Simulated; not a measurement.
`[CH3][AlH][CH2]S` and `[CH3][AlH][CH2][GeH3]` differ in one atom or group.

PBE0-D4/def2-TZVP geometries, multiplicity 1. Each molecule was computed in one conformer, which needn't be the lowest.

Scalar relativity is left out up to krypton.

```csv
property,`[CH3][AlH][CH2]S`
LUMO energy (B3LYP/def2-TZVPP) / eV,-0.37
HOMO energy (PBE/def2-TZVPP) / eV,-5.82
HOMO–LUMO gap (PBE/def2-TZVPP) / eV,4.81
size of the dipole moment (PBE/def2-TZVPP) / D,1.14
LUMO energy (PBE/def2-TZVPP) / eV,-1.02
size of the dipole moment (ωB97M-V/def2-TZVPP) / D,1.08
```

Task: What does the change do to each property? (An estimate is asked.)

Result: The calculation gave: 
| property | `[CH3][AlH][CH2][GeH3]` | shift |
| --- | --- | --- |
| LUMO energy (B3LYP/def2-TZVPP) / eV | -1.24 | -0.87 |
| HOMO energy (PBE/def2-TZVPP) / eV | -6.52 | -0.70 |
| HOMO–LUMO gap (PBE/def2-TZVPP) / eV | 4.74 | -0.07 |
| size of the dipole moment (PBE/def2-TZVPP) / D | 0.98 | -0.16 |
| LUMO energy (PBE/def2-TZVPP) / eV | -1.79 | -0.77 |
| size of the dipole moment (ωB97M-V/def2-TZVPP) / D | 0.97 | -0.11 |

With PBE0 the HOMO falls by 0.75 eV and the LUMO falls by 0.90 eV, so the gap narrows by about 0.15 eV. PBE moves the HOMO by -0.70 eV and ωB97M-V by -0.76 eV. Dipoles are sizes alone; their direction can turn.

B3LYP here is the variant with VWN-RPA as its local correlation; programs differ in this.

Positive LUMOs are unbound, so they and the gaps depend on the basis.

Wall times of runs on species here (11 to 13 atoms): PBE0-D4/def2-TZVPP single point (2 runs), 4.4 to 5 s each on 2 to 4 threads; B97M-V/def2-TZVPP single point, 16 s on 2 threads; PBE0-D4/def2-TZVP relaxation (2 runs), 55 to 62 s each on 2 to 4 threads; PBE0-D4/def2-TZVP vibrational analysis, 3.6 min on 2 threads. The processor was Arm Neoverse V1. The hosts were shared, so the times are rough. The program was a development build.
